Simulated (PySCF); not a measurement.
**At⁺: ionisation energy**

At⁺ [Xe] 4f14 5d10 6s2 6p4 (3P) → At²⁺ [Xe] 4f14 5d10 6s2 6p3 (4S), as a difference of total energies. Calculation: PySCF 2.14, in aug-cc-pVQZ-PP with ECP60MDF; a scalar-relativistic core potential. Correlated levels: valence: 5s2 5p6 5d10 frozen. The calculations carry no spin-orbit coupling.

| method | ionisation energy (eV) | difference from reference (eV) |
| --- | --- | --- |
| UHF | 16.641 | -1.239 |
| MP2 (valence) | 17.374 | -0.506 |
| SCS-MP2 (valence) | 17.456 | -0.424 |
| CCSD (valence) | 17.502 | -0.378 |
| CCSD(T) (valence) | 17.533 | -0.347 |

Reference: 17.88 ± 0.02 eV (semi-empirical (NIST evaluation); NIST Atomic Spectra Database, ionization energies).

Spin-orbit coupling is strong in these open shells (close to jj coupling). The scalar numbers leave it out and a first-order estimate fails, so it can dominate the gap to the real levels.

Errors of the correlated levels include the incompleteness of this basis and the frozen core.
